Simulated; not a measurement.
**One elementary step**

Start structure (C2H9BrSi, singlet), relaxed at PBE0-D4/def2-TZVP:

```
atom    x (Å)    y (Å)    z (Å)
 Si1   0.0312  -0.8296   0.2394
  C2   0.9734   0.3765   1.3102
  H3  -1.4301  -0.7306   0.5708
  H4   0.4299  -2.2291   0.5576
  C5   0.2593  -0.4844  -1.5820
  H6  -2.1961   0.9451   0.2602
 Br7  -2.5082   2.3020  -0.0677
  H8   0.6500   1.4020   1.1152
  H9   2.0457   0.3152   1.1078
 H10   0.8177   0.1670   2.3707
 H11  -0.0762   0.5257  -1.8298
 H12  -0.3093  -1.1904  -2.1911
 H13   1.3126  -0.5694  -1.8613
```

The step: C₂H₈Si (C[SiH2]C) + HBr → CH₅BrSi ([CH3][SiH2][Br]) + CH₄; bonds formed: Si1–Br7, C2–H6; bonds broken: Si1–C2, H6–Br7. Basis: def2-TZVPP and def2-QZVPP; cores frozen in the correlated methods. Filled d shells of the heavier atoms are correlated. The def2 sets are not built for correlating such inner shells, so the correlated values are less sure here. Extrapolation: Hartree–Fock as exp(−7.88 √X), correlation as X^−2.97. Energies below are by CCSD(T) at an estimated basis limit (MP2 extrapolated from triple and quadruple zeta, plus CCSD(T) − MP2 in triple zeta).

Problem. What are the electronic barrier and the energy of the step, from the start structure to the end structure? (To be estimated.)

Solution. Computed: Barrier 1.629 eV; step energy -1.077 eV (downhill); reverse barrier, their difference, 2.706 eV. Barrier and step energy count from the start structure, the reverse barrier from the end structure.

The saddle point: One imaginary mode of 382i cm⁻¹.
```csv
pair,start (Å),saddle (Å),end (Å)
Si1–Br7,4.04,2.85,2.23
C2–H6,3.39,1.23,1.09
Si1–C2,1.87,2.16,4.07
H6–Br7,1.43,1.96,3.28
```

Zero-point energy (harmonic, PBE0-D4): ZPE is 2.652 eV at the start and 2.687 eV at the saddle, so the barrier goes from 1.629 to 1.663 eV.

No T1 diagnostic of these runs exceeds 0.010.

Labels in which every atom is bracketed show which atoms are joined, not bond orders.

For scale, one of the runs: CCSD(T)/def2-TZVPP, 278 basis functions, launched by `dft run in.yaml --threads 8 --pin off --events-out ev --progress --plain --max-ram 19148MiB`. Hardware: 8 CPU threads of an Arm Neoverse V2, shared host. Wall time 3 min; peak host memory 7.8 GiB.
